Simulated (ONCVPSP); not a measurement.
# Plane-wave convergence, ONCV potential for promethium

ONCVPSP 4.0.1 input, shortened (lines: element, Z, core and valence counts, functional; n l f; lmax; l rc ep ncon nbas qcut; lloc lpopt rc5 dvloc0; l nproj debl; icmod fcfact rcfact), PBE, scalar-relativistic:

```
  Pm 61.00    9    4        4      upf
    1    0    2.00
    2    0    2.00
    2    1    6.00
    3    0    2.00
    3    1    6.00
    3    2   10.00
    4    0    2.00
    4    1    6.00
    4    2   10.00
    4    3    5.00
    5    0    2.00
    5    1    6.00
    6    0    2.00
    3
    0    2.00    0.00    4    8    4.60
    1    2.35    0.00    4    8    7.10
    2    2.40    0.04    4    8    3.60
    3    1.00    0.00    4    8   17.90
    4    3    0.75    3.00
    0    3    2.70
    1    1    3.70
    2    2    2.10
    3    2    3.60
    2    0.65    0.80
```

In the d channel the program set the typed energies aside and used 0.050, 2.150 Ha.

Task: For each optimised wave give the share of its norm inside rc, the residual kinetic energy above qcut (Ha) and the cutoffs (Ha) for errors of 10, 1, 0.1 and 0.01 mHa per electron.

Result:

```
         wave  norm inside rc  residual KE  10 mHa  1 mHa  0.1 mHa     0.01 mHa
           5s           0.878      5.5e-04     7.2    9.8     36.5         46.7
           6s           0.040      1.8e-04     4.6    8.6     11.9         30.2
s projector 3           0.102      3.7e-03     9.2   13.3     31.4         56.4
           5p           0.868      1.1e-08     4.9   12.4     15.8         18.4
d projector 1           0.063      2.1e-04     3.2    5.2      7.4         30.8
d projector 2           0.170      1.1e-02     6.5    9.1     17.6         36.4
           4f           0.583      7.1e-05   108.9  127.4    147.0  not reached
f projector 2           0.060      3.1e-06   104.6  125.7    141.6        154.1
```

The occupied waves need 127 Ha and 147 Ha for 1 and 0.1 mHa. Note: ghosts flagged at negative energy: s at -140.1 eV, p at -132.5 eV; GHOST(+) flagged for d at 156.6 eV. A true bound ghost makes a file unfit for plane-wave use. Tests left out (the all-electron energies of this program are off by 10 to 40 meV for near-neutral 4f atoms).

The ONCVPSP run behind this took 5.3 s on one thread (processor not recorded).
